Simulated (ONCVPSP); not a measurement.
**PBEsol ONCV dataset for zinc, fully relativistic all-electron reference.**

```
Element                 : zinc (Zn)
Generator               : ONCVPSP 4.0.1
Type                    : optimised norm-conserving Vanderbilt (ONCV)
Functional              : PBEsol
Relativity              : fully relativistic
Frozen core             : [Ar]
Valence charge          : 12
Reference configuration : 3d10 4s2
Partial waves           : 4s: rc 2.10 bohr, ncon 4, nbas 8, qcut 2.6 1/bohr, 2 projectors, debl 2.1 Ha; p scattering state at 0.18 Ha: rc 2.00 bohr, ncon 5, nbas 9, qcut 4.3 1/bohr, 2 projectors, debl 0.8 Ha; 3d: rc 0.95 bohr, ncon 4, nbas 8, qcut 17 1/bohr, 1 projector
Local potential         : polynomial inside 0.90 bohr (lpopt 3, dvloc0 0 Ha)
Core correction         : Teter function, fcfact 2, rcfact 1.55
```

Open shells are filled in proportion to 2j + 1.

All-electron outer shells of the reference configuration (PBEsol, scalar-relativistic, ld1.x):

| shell | level (eV) | outermost node (bohr) | outermost maximum (bohr) |
| --- | --- | --- | --- |
| 3p | -83.26 | 0.25 | 0.59 |
| 3d | -10.17 | – | 0.56 |
| 4s | -6.00 | 0.85 | 2.09 |

Calculated quality:

| Item | Value |
| --- | --- |
| Cutoffs needed | 111 Ha and 125 Ha (the cutoffs (Ha) at which the residual kinetic energy of the hardest occupied pseudo-wave falls to 1 and 0.1 mHa per electron) |
| Ghost test | no bound ghost flagged; GHOST(+) flagged for s at 6.4 eV, p3/2 at 65.1 eV |
| Configuration tests | 1 of 4 tests not solved or not reliable |
| rms error of d²Exc/dni dnj | 11.15 mHa without and 6.94 mHa with the model core |

Generation and tests took about 5.8 s on one core of a shared server CPU.
